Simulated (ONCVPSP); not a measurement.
# Rn ONCV: all-electron and pseudo phase curves

radon (Rn), optimised norm-conserving Vanderbilt (ONCV), made with ONCVPSP 4.0.1 (PBE, scalar-relativistic). Core [Xe] 4f14 5d10, reference 6s2 6p5 (charge +1). Waves: 6s: rc 1.75 bohr, ncon 4, nbas 9, qcut 3.5 1/bohr, 2 projectors, debl 2.7 Ha; 6p: rc 2.20 bohr, ncon 4, nbas 7, qcut 4.4 1/bohr, 3 projectors, debl 1.5 Ha. Local part: polynomial inside 1.35 bohr (lpopt 5, dvloc0 4 Ha). Core correction: polynomial model core, fcfact 0.7.

The phase is arctan(r·R′/R) of the radial function R(r), unwrapped; energies in Ha, scanned from -3 to 5 Ha. A pole is an energy at which the radial function vanishes at the test radius. The pseudo phase is shifted by a multiple of π to meet the all-electron one at the reference energy, and phase errors are pseudo minus all-electron; the curves can meet again beyond the range given. Levels narrower than the energy grid can be missing from the lists of poles.

A narrow feature of the pseudo curve, probably an extra level, lies near -0.52 Ha in the s channel; the grid steps over it, so the window and error are not given (n/a).

| channel | radius (bohr) | reference energy (Ha) | poles, all-electron | poles, pseudo | unbroken range about the reference energy with phases within 0.05 rad | phase error 1 Ha above the reference energy (rad) |
| --- | --- | --- | --- | --- | --- | --- |
| s | 1.77 | -1.13 | 1.56 | 1.56 | n/a | n/a |
| p | 2.24 | -0.59 | 0.88 | 0.88, 4.00 | below 3.4 | -0.000 |

Note: ghosts flagged at negative energy: s at -13.7 eV; GHOST(+) flagged for p at 108.7 eV. A true bound ghost makes a file unfit for plane-wave use.

Phases in the p channel:

```tsv
E (Ha)	all-electron	pseudo
-2.98	1.278	1.277
-2.54	1.224	1.223
-2.10	1.132	1.131
-1.66	0.945	0.944
-1.22	0.428	0.427
-0.78	-0.665	-0.665
-0.34	-1.210	-1.210
0.10	-1.411	-1.411
0.54	-1.514	-1.514
0.98	-1.585	-1.585
1.42	-1.646	-1.646
1.86	-1.710	-1.710
2.30	-1.797	-1.797
2.74	-1.953	-1.953
3.18	-2.377	-2.385
3.62	-3.590	-3.680
4.06	-4.244	-6.258
4.50	-4.445	-7.536
4.94	-4.538	-7.653
```

Cost: the ONCVPSP run behind this took 4.6 s on one thread (processor not recorded).
